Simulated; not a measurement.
Program: an electronic-structure code. Geometries: PBE0-D4/def2-TZVP. ΔE: electronic, gas phase. CCSD(T)/CBS is the MP2 limit (def2-TZVPP, def2-QZVPP) plus CCSD(T) − MP2 in def2-TZVPP, frozen cores. Each species was taken in one conformer, which may not be the lowest.

Consider the cleavage of the Si–Si bond: `C=C[Si@H](O)[Si@@H](O)Cl` + `N[SiH](O)Cl` → `O[Si@@H](Cl)N[Si@@H](O)Cl` + `C=C[SiH2]O`.

`C=C[Si@H](O)[Si@@H](O)Cl`:

```xyz
14

C    -2.078   -0.696    0.968
C    -1.711   -0.801   -0.307
Si   -0.185   -0.021   -1.009
O     0.544   -1.160   -1.961
Si    1.281    0.667    0.692
O     2.687    1.034   -0.079
Cl    0.524    2.338    1.656
H    -2.995   -1.142    1.342
H    -1.487   -0.151    1.699
H    -2.355   -1.362   -0.984
H    -0.529    1.184   -1.822
H     1.332   -0.888   -2.434
H     1.530   -0.307    1.789
H     3.441    1.304    0.450
```

`N[SiH](O)Cl`:

Z-matrix (Å, degrees):
```
Si
O 1 1.631
Cl 1 2.058 2 112.6
N 1 1.700 2 111.2 3 116.8
H 1 1.474 2 103.8 3 -116.0
H 2 0.960 1 116.7 3 -67.6
H 4 1.006 1 120.7 2 -147.4
H 4 1.007 1 121.4 2 60.6
```

`O[Si@@H](Cl)N[Si@@H](O)Cl`:

Z-matrix (Å, degrees):
```
Si
Cl 1 2.054
N 1 1.715 2 107.1
O 1 1.628 2 113.2 3 120.2
H 1 1.471 2 107.0 3 -123.6
Si 3 1.703 1 126.8 2 138.2
H 3 1.012 1 117.2 2 -29.0
H 4 0.961 1 118.3 2 -65.2
O 6 1.630 3 105.8 1 174.5
Cl 6 2.074 3 112.0 1 -67.1
H 6 1.473 3 111.8 1 49.8
H 9 0.958 6 118.3 3 157.3
```

`C=C[SiH2]O`:

Cartesian coordinates in Å:
```
C -0.195 1.411 0.814
C 0.496 0.831 -0.164
Si 0.361 -0.979 -0.558
O -0.829 -1.699 0.329
H -0.872 0.841 1.444
H -0.113 2.471 1.035
H 1.166 1.451 -0.760
H 0.108 -1.132 -2.020
H 1.612 -1.695 -0.209
H -1.735 -1.501 0.090
```

Task: Is it downhill or uphill in electronic energy at CCSD(T)/CBS, and by how much? (Estimate.)

Result: Computed: Downhill: ΔE = -92.4 kJ/mol.

Task: What do these levels give: HF/def2-TZVPP, SCS-MP2/def2-TZVPP, CCSD(T)/def2-TZVPP, MP2/def2-QZVPP, HF/CBS(def2), MP2/CBS(def2)? (Best estimate.)

Result: The calculation gave: HF/def2-TZVPP -107.0, SCS-MP2/def2-TZVPP -100.4, CCSD(T)/def2-TZVPP -94.4, MP2/def2-QZVPP -99.4, HF/CBS(def2) -108.2, MP2/CBS(def2) -98.2 kJ/mol.

Largest T1 diagnostic among the species: 0.012.

In def2-TZVPP, CCSD(T) changes the Hartree–Fock value by +12.6 kJ/mol (the triples alone add +1.6 kJ/mol) and MP2 changes it by +6.8 kJ/mol. From PBE to PBE0 (25 % exact exchange), in def2-TZVPP and without D4, ΔE moves by −8.6 kJ/mol.

Wall-clock times of runs on species here (8 to 14 atoms): PBE0-D4/def2-TZVPP single point (4 runs), 1.9 to 5.5 s each on 2 threads, plus one NVIDIA H100 GPU for 2 of the runs; MP2/def2-QZVPP single point (4 runs), 3.9 to 40 s each on 2 threads, plus one NVIDIA H100 GPU for 2 of the runs; PBE0-D4/def2-TZVP relaxation (4 runs), 37 to 61 s each on 2 threads, plus one NVIDIA H100 GPU for 2 of the runs; CCSD(T)/def2-TZVPP single point (4 runs), 8 s to 2.8 min each on 2 threads, plus one NVIDIA H100 GPU for 2 of the runs; PBE0-D4/def2-TZVP vibrational analysis (2 runs), 2.2 to 4 min each on 2 threads. The processor was AMD EPYC 7R13 (where recorded). Some hosts and some GPUs were shared with other jobs. The program was a development build.
